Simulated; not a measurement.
Values are calculated unless marked as measured or tabulated.
Species: neutral tellurium. Configuration: [Kr] 4d10 5p4 5d2 (not the ground configuration). Code: a radial shooting solver on a logarithmic mesh with Libxc functionals. Model: Dirac Kohn-Sham, PBEsol, spin-unpolarised, spherical densities, point nucleus; open shells fill j = l - 1/2 first.

Unscreened Slater integrals over Kohn-Sham orbitals (hartree). Large and small components are both included. Empty in this configuration: 5s1/2.

integral,value
"F0(5d3/2,5d3/2)",0.18722
"F2(5d3/2,5d3/2)",0.091428
"F0(5d3/2,5p3/2)",0.23747
"F2(5d3/2,5p3/2)",0.094561
"G1(5d3/2,5p3/2)",0.097624
"G3(5d3/2,5p3/2)",0.059241
"F0(5d3/2,5p1/2)",0.23912
"G1(5d3/2,5p1/2)",0.091181
"F0(5d3/2,4d5/2)",0.25667
"F2(5d3/2,4d5/2)",0.033602
"G2(5d3/2,4d5/2)",0.0078660
"G4(5d3/2,4d5/2)",0.0063101
"F0(5d3/2,5s1/2)",0.24479
"G2(5d3/2,5s1/2)",0.049552
"F0(5p3/2,5p3/2)",0.37227
"F2(5p3/2,5p3/2)",0.19957
"F0(5p3/2,5p1/2)",0.37952
"G2(5p3/2,5p1/2)",0.20265
"F0(5p3/2,4d5/2)",0.46852
"F2(5p3/2,4d5/2)",0.12707
"G1(5p3/2,4d5/2)",0.040085
"G3(5p3/2,4d5/2)",0.036877
"F0(5p3/2,5s1/2)",0.40624
"G1(5p3/2,5s1/2)",0.26348
"F0(5p1/2,5p1/2)",0.38734
"F0(5p1/2,4d5/2)",0.48539
"G3(5p1/2,4d5/2)",0.041828
"F0(5p1/2,5s1/2)",0.41633
"G1(5p1/2,5s1/2)",0.27860
"F0(4d5/2,4d5/2)",0.93132
"F2(4d5/2,4d5/2)",0.47042
"F4(4d5/2,4d5/2)",0.31146
"F0(4d5/2,5s1/2)",0.55579
"G2(4d5/2,5s1/2)",0.071809
"F0(5s1/2,5s1/2)",0.45457

The run behind this took 0.17 s on one thread (processor not recorded).
